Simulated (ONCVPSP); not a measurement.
## Pseudopotentials across the periodic table

Generated with ld1.x 7.5 (TM, RRKJ, ultrasoft, PAW), atompaw 4.2 or ONCVPSP 4.0.1. The cutoff is in Ry: for ld1.x and atompaw files where the sum of valence levels is converged to 10 mRy in a Bessel basis, for ONCV files where the hardest occupied wave has 1 mHa per electron of residual kinetic energy. The error is the largest all-electron minus pseudo excitation energy over each file’s own four to seven test configurations (ionisations up to +4, promotions, holes and added fractions of an electron), all of which were solved. The labels leave out finer settings (local radius, basis sizes, second energies), which also bear on the numbers. Spin-polarised tests are not counted. The rows are a selection from randomly drawn settings: files with unsolved tests, undetermined cutoffs or missed reference levels are left out.

A true bound ghost makes a file unfit for plane-wave use even where its test errors are small: the radial tests pick states by their node count and pass the ghost by.

| element | potential | cutoff (Ry) | largest error (meV) | bound ghosts |
| --- | --- | --- | --- | --- |
| Al | ONCV, PBE, scalar-relativistic, rc 2.05/2.05 (sp), local p, core correction yes, reference 3s2 3p1, qcut 2.6/4.2, projectors 2/0 | 24 | +8.4 | none |
| S | ONCV, PBEsol, scalar-relativistic, rc 1.15/1.25/1.10 (spd), local d, core correction yes, reference 3s2 3p3, qcut 6.5/5.7/9.3, projectors 3/2/0 | 26 | +22 | s |
| Rb | ONCV, PW91, scalar-relativistic, rc 2.10/2.00/2.25/1.70 (spdf), local smoothed, core correction no, reference 4s2 4p6 5s1, qcut 6.3/4.3/4.7/6.1, projectors 3/2/1/2 | 24 | -32 | none |
| Sr | ONCV, LDA (Perdew-Wang 92), fully relativistic, rc 2.45/1.95/1.95 (spd), local d, core correction yes, reference 4s2 4p6 5s2, qcut 5.2/5.8/5.3, projectors 2/2/0 | 15 | -259 | none |
| Xe | ONCV, BLYP, fully relativistic, rc 1.30/1.20/1.25 (spd), local smoothed, core correction yes, reference 4s2 4p6 4d10 5s2 5p5.75, qcut 13.3/10.5/12, projectors 3/2/2 | 116 | +2.1 | none |
| Ce | ONCV, PBEsol, fully relativistic, rc 2.60/2.55/3.80/1.70 (spdf), local smoothed, core correction yes, reference 4f1 5s2 5p6 5d1 6s2, qcut 4.7/6.3/4.7/10.9, projectors 2/2/2/2 | 93 | +405 | s |
| At | ONCV, LDA (Perdew-Wang 92), scalar-relativistic, rc 1.40/1.35/1.15 (spd), local smoothed, core correction yes, reference 5s2 5p6 5d10 6s2 6p3, qcut 8.6/10.1/8, projectors 2/3/2 | 81 | -174 | none |

**Question.** Fill in the row for Sr: ONCV, LDA (Perdew-Wang 92), scalar-relativistic, rc 1.90/2.30/2.50 (spd), local smoothed, core correction yes, reference 4s2 4p6 5s1.75, qcut 5.8/6.2/4.2, projectors 2/2/2.

**Answer.** cutoff 26 Ry, largest error -5.4 meV, bound ghosts: none.

Run times: 8 timed runs behind this took 1.6 to 7.3 s of wall time each (median 3.8 s), on one thread (processor not recorded).
